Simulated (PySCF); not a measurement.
# Trend along the halogens: MH cations

CCSD(T) with triple-zeta basis sets in PySCF, for the lowest determinant that a PBE0 search found; no spin–orbit coupling. De refers to high-spin ground-configuration atoms (the charge goes to the atom of lower measured ionisation energy or higher electron affinity, which is not always the lowest computed limit).

```csv
M,basis,"reference, frozen orbitals",charged atom,state (unpaired electrons),Re (Å),ωe (cm⁻¹),De (eV)
F,def2-TZVPPD,"UHF, 1",H+,doublet (π ↑),1.003,3104,3.67
Cl,def2-TZVPPD,"UHF, 5",Cl+,doublet (π ↑),1.313,2705,4.69
Br,cc-pVTZ/cc-pVTZ-PP,"UHF, 4",Br+,doublet (π ↑),1.443,2480,3.98
I,cc-pVTZ/cc-pVTZ-PP,"UHF, 4",I+,doublet (π ↑),1.632,2235,3.29
At,cc-pVTZ/cc-pVTZ-PP,"UHF, 4",At+,doublet (π ↑),1.716,2103,n/a
```

The shortest bond is that of HF⁺ (1.003 Å), the longest that of HAt⁺ (1.716 Å).

The rows differ in basis set, which adds steps of its own.

Relativity is treated differently too: F no relativity; Cl no relativity; Br scalar-relativistic core potentials; I scalar-relativistic core potentials; At scalar-relativistic core potentials.

De is n/a where a free atom or ion gave no sound limit at this level.

Down a group bonds as a rule get longer and wavenumbers fall, partly through the reduced mass; this series shows no clear exception.

Correlated steps freeze the inner cores (1 to 5 orbitals); shallow outer-core shells are correlated. Spin–orbit coupling is left out, which matters for elements this heavy, above all for dissociation energies. For an ion De counts to the pair picked by the measured ionisation energies or electron affinities, which need not be the lowest pair at this level. States were picked by a PBE0 search and need not be the measured ground states.
